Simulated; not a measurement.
Valence configurations of Pu II (all share [Rn]). Method: Dirac Kohn-Sham, PBE, spin-unpolarised, spherical densities, finite nucleus; open shells fill j = l - 1/2 first; Fermi nuclear charge, rms radius 5.8948 fm; computed with a radial shooting solver on a logarithmic mesh with Libxc functionals. Energies are relative to 5f6 7s1; eigenvalues in eV.

valence          E (eV)  e(5f5/2)  e(5f7/2)  e(6d3/2)  e(7p1/2)  e(7s1/2)
5f6 7s1           0.000    -8.212         -         -         -    -8.882
5f6 7p1           3.166    -9.204         -         -    -6.299         -
5f5 6d1 7s1       2.175   -11.422         -    -8.149         -    -9.496
5f7               2.906    -4.724    -3.819         -         -         -
5f5 7s1 7p1       4.535   -13.891         -         -    -7.148   -10.748
5f3 6d3 7s1      13.645   -18.594         -   -10.254         -   -10.495
5f6.5 7s0.5       1.166    -6.286    -5.331         -         -    -8.282
5f5.5 7s1.5       0.057   -10.463         -         -         -    -9.531
5f5.5 6d0.5 7s1   0.820    -9.773         -    -7.612         -    -9.198
5f4 7s1 7p2      13.715   -20.119         -         -    -8.407   -12.488

NIST lists [Rn] 5f6 7s1 as the ground configuration; this level of theory agrees among the configurations tried. The energies are those of spherical spin-averaged densities, not of single terms.

Time and hardware: 10 timed runs behind this took 0.26 to 0.28 s of wall time each (median 0.28 s), on one thread (processor not recorded).
